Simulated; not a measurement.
Program: an electronic-structure code. Geometries: PBE0-D4/def2-TZVP. ΔE: electronic, gas phase. CCSD(T)/CBS is the MP2 limit (def2-TZVPP, def2-QZVPP) plus CCSD(T) − MP2 in def2-TZVPP, frozen cores. This one scheme is used for every species. Functionals use def2-TZVPP. B3LYP here is the variant with VWN-RPA as its local correlation; programs differ in this. def2 core potentials past Kr. For Sb outer-core shells are correlated without core-valence functions, which leaves a few kJ/mol of doubt a bond. One conformer a species, not always the lowest.

Consider the formal exchange of groups at the Sb–O bond: `CC[O][SbH][SiH3]` + `CC` → `C[CH2][SbH][SiH3]` + `CCO`.

`CC[O][SbH][SiH3]`:

Z-matrix (Å, degrees):
```
C
C 1 1.510
H 1 1.092 2 110.3
H 1 1.093 2 110.5 3 120.1
H 1 1.092 2 110.5 3 -119.7
O 2 1.411 1 108.7 3 59.1
H 2 1.101 1 109.8 3 -179.2
H 2 1.101 1 109.9 3 -61.8
Sb 6 1.980 2 117.2 1 172.3
Si 9 2.579 6 90.4 2 161.6
H 9 1.725 6 95.9 2 71.6
H 10 1.486 9 109.4 6 73.7
H 10 1.484 9 110.7 6 -47.3
H 10 1.489 9 108.6 6 -167.9
```

`CC`:

```xyz
8

C    -0.607   -0.241    0.387
C     0.607    0.241   -0.387
H    -0.330   -0.974    1.149
H    -1.112    0.585    0.894
H    -1.338   -0.716   -0.274
H     0.330    0.973   -1.149
H     1.112   -0.585   -0.893
H     1.337    0.716    0.274
```

`C[CH2][SbH][SiH3]`:

Z-matrix (Å, degrees):
```
C
C 1 1.518
H 1 1.094 2 111.1
H 1 1.093 2 111.5 3 -119.8
H 1 1.093 2 111.7 3 120.0
Sb 2 2.180 1 111.9 3 -178.3
H 2 1.093 1 111.2 3 -60.0
H 2 1.091 1 111.6 3 60.3
Si 6 2.570 2 94.2 1 -165.8
H 6 1.713 2 93.8 1 -74.8
H 9 1.489 6 111.8 2 42.7
H 9 1.489 6 109.1 2 -77.0
H 9 1.488 6 110.3 2 164.0
```

`CCO`:

```xyz
9

C     0.163    0.676   -0.592
C    -0.338   -0.576    0.095
O     0.490   -0.982    1.166
H    -0.472    0.931   -1.444
H     1.185    0.535   -0.951
H     0.157    1.530    0.092
H    -0.343   -1.415   -0.604
H    -1.373   -0.433    0.435
H     0.531   -0.264    1.803
```

```tsv
level	ΔE (kJ/mol)
B3LYP-D4	29.6
B2PLYP	27.6
```

(1) What does CCSD(T)/CBS give? (Best estimate.)

Largest T1 diagnostic among the species: 0.014.

## Answers

(1) The calculation gave: +20.2 kJ/mol. The listed levels differ from it by 9.4, 7.4 kJ/mol.

In def2-TZVPP, CCSD(T) changes the Hartree–Fock value by −12.3 kJ/mol (the triples alone add −0.3 kJ/mol) and MP2 changes it by −15.4 kJ/mol. From PBE to PBE0 (25 % exact exchange), in def2-TZVPP and without D4, ΔE moves by −5.5 kJ/mol.

CCSD(T)/CBS has its own doubt, a few kJ/mol and more with outer-core shells, so smaller differences from it don't rank the levels.

Wall-clock times of runs on species here (8 to 14 atoms): PBE0-D4/def2-TZVPP single point (4 runs), 0.65 to 3 s each on 2 to 4 threads, plus one NVIDIA H100 GPU for one of the runs; B3LYP-D4/def2-TZVPP single point (4 runs), 0.9 to 4.9 s each on 2 to 4 threads, plus one NVIDIA H100 GPU for one of the runs; MP2/def2-QZVPP single point (3 runs), 4.8 to 25 s each on 2 to 4 threads, plus one NVIDIA H100 GPU for one of the runs; PBE0-D4/def2-TZVP relaxation (4 runs), 2.7 to 33 s each on 2 to 4 threads, plus one NVIDIA H100 GPU for one of the runs; PBE0-D4/def2-TZVP vibrational analysis (3 runs), 20 s to 3.1 min each on 2 to 4 threads; CCSD(T)/def2-QZVPP single point, 4.8 min on 2 threads. They ran on AMD EPYC 7R13 or Arm Neoverse V2 (where recorded). Some hosts and some GPUs were shared, so the times are rough. The program was a development build.
